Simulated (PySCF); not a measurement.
## Correlation energy of Rf⁹³⁺ (rutherfordium, charge +93)

[Ne] 3s1, 2S determinant. Computed with PySCF 2.14 in an uncontracted even-tempered set (16 s from 39 bohr⁻², ratio 2.5; 13 p from 51 bohr⁻², ratio 2.5; 4 d from 180 bohr⁻², ratio 2.7; 4 f from 270 bohr⁻², ratio 2.7), with scalar relativity by spin-free X2C-1e. Frozen: 1s2; 9 electrons correlated; the 18 highest virtual orbitals of each spin left out.

```
  level  correlation energy (mhartree)
   CCSD                        -413.46
    (T)                          -0.03
CCSD(T)                        -413.49
```

Diagnostics: T1 = 1.9e-05, D1 = 0.0001, largest double amplitude 0.001.

Cost of the coupled-cluster step: about 26 core-seconds, for 9 correlated electrons.

Iterations:

```
CC2 = 0
CCSD nocc = (np.int64(5), np.int64(4)), nmo = (84, 84)
frozen orbitals [[0, 85, 86, 87, 88, 89, 90, 91, 92, 93, 94, 95, 96, 97, 98, 99, 100, 101, 102], [0, 85, 86, 87, 88, 89, 90, 91, 92, 93, 94, 95, 96, 97, 98, 99, 100, 101, 102]]
max_cycle = 100
direct = 0
conv_tol = 1e-08
conv_tol_normt = 1e-06
diis_space = 8
diis_start_cycle = 0
Init t2, MP2 energy = -0.413109637905014
Init E_corr(UCCSD) = -0.413109637905017
cycle = 1  E_corr(UCCSD) = -0.413437659986645  dE = -0.000328022082  norm(t1,t2) = 0.000106963
cycle = 2  E_corr(UCCSD) = -0.413455538128892  dE = -1.78781422e-05  norm(t1,t2) = 2.01151e-06
cycle = 3  E_corr(UCCSD) = -0.41345565611494  dE = -1.17986048e-07  norm(t1,t2) = 5.29177e-08
cycle = 4  E_corr(UCCSD) = -0.413455656749169  dE = -6.34229114e-10  norm(t1,t2) = 2.39884e-10
UCCSD converged
E(UCCSD) = -24884.76886631156  E_corr = -0.4134556567491693
UCCSD(T) correction = -3.44884929660871e-05
```

At this charge the one-electron X2C treatment keeps the bare 1/r₁₂, with no two-electron picture change or Breit term. The effect here is smaller than on the frozen 1s shell; and a scalar Hamiltonian misses the large spin-orbit splitting of the p shells, which matters for ns² → np² pairs.
